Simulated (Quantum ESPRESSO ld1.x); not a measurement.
The run below uses ld1.x (Quantum ESPRESSO 7.5).

```
 &input
    atom='Pa',
    iswitch=1,
    rel=1,
    lsd=1,
    dft='SLA-VWN',
    config='[Kr] 5s0 4d0',
    verbosity='high',
    prefix='ld1',
    max_out_wfc=37,
    file_charge='ld1.rho',
 /
```

Command: `OMP_NUM_THREADS=1 ld1.x < ld1.in > ld1.out`

Output (excerpt):

```
     Program LD1 v.7.5 starts

     --------------------------- All-electron run ----------------------------

     scalar relativistic calculation

     atomic number is 91.00
     dft =SLA-VWN   lsd =1 sic =0 latt =0  beta=0.20 tr2=1.0E-14
     Exchange-correlation= SLA-VWN
                           (   1   2   0   0   0   0   0)
     mesh =2141 r(mesh) = 100.39782 a.u. xmin = -8.00 dx = 0.00800
     1 Ry =  13.60569312 eV, c = 137.03599908

     n l     nl                  e(Ry)          e(Ha)          e(eV)
     1 0     1S 1( 1.00)   -8527.654494926   -4263.827247463-116024.6501169
     2 0     2S 1( 1.00)   -1769.815191968    -884.907595984 -24079.5623863
     2 1     2P 1( 3.00)   -1512.839994606    -756.419997303 -20583.2367108
     3 0     3S 1( 1.00)    -603.401506584    -301.700753292  -8209.6957285
     3 1     3P 1( 3.00)    -531.274273307    -265.637136653  -7228.3547268
     4 0     4S 1( 1.00)    -286.544602811    -143.272301405  -3898.6379319
     4 1     4P 1( 3.00)    -259.785657067    -129.892828533  -3534.5639278
     3 2     3D 1( 5.00)    -470.159642357    -235.079821178  -6396.8478127
     5 0     5S 1( 0.00)    -166.572169116     -83.286084558  -2266.3298158
     4 2     4D 1( 0.00)    -235.509307231    -117.754653615  -3204.2673618
     1 0     1S 2( 1.00)   -8527.654494926   -4263.827247463-116024.6501169
     2 0     2S 2( 1.00)   -1769.815191968    -884.907595984 -24079.5623863
     2 1     2P 2( 3.00)   -1512.839994606    -756.419997303 -20583.2367108
     3 0     3S 2( 1.00)    -603.401506584    -301.700753292  -8209.6957285
     3 1     3P 2( 3.00)    -531.274273307    -265.637136653  -7228.3547268
     4 0     4S 2( 1.00)    -286.544602811    -143.272301405  -3898.6379319
     4 1     4P 2( 3.00)    -259.785657067    -129.892828533  -3534.5639278
     3 2     3D 2( 5.00)    -470.159642357    -235.079821178  -6396.8478127
     5 0     5S 2( 0.00)    -166.572169116     -83.286084558  -2266.3298158
     4 2     4D 2( 0.00)    -235.509307231    -117.754653615  -3204.2673618

     final scf error:  7.0E-15 reached in  21 iterations

     Etot =  -49709.353823 Ry,  -24854.676912 Ha, -676330.213465 eV
     Total magnetization:    0.00 Bohr mag.

     Ekin =   59032.057475 Ry,   29516.028738 Ha,  803172.058425 eV
     Encl = -117114.790231 Ry,  -58557.395116 Ha,-1593427.896052 eV
     Eh   =    9023.920205 Ry,    4511.960102 Ha,  122776.689069 eV
     Exc  =    -650.541272 Ry,    -325.270636 Ha,   -8851.064907 eV
```

Run on one thread of a shared host, so times are rough (Intel(R) Xeon(R) Processor @ 2.60GHz): 0.7 s of CPU time, 0.72 s wall, 21 iterations on 2141 mesh points.
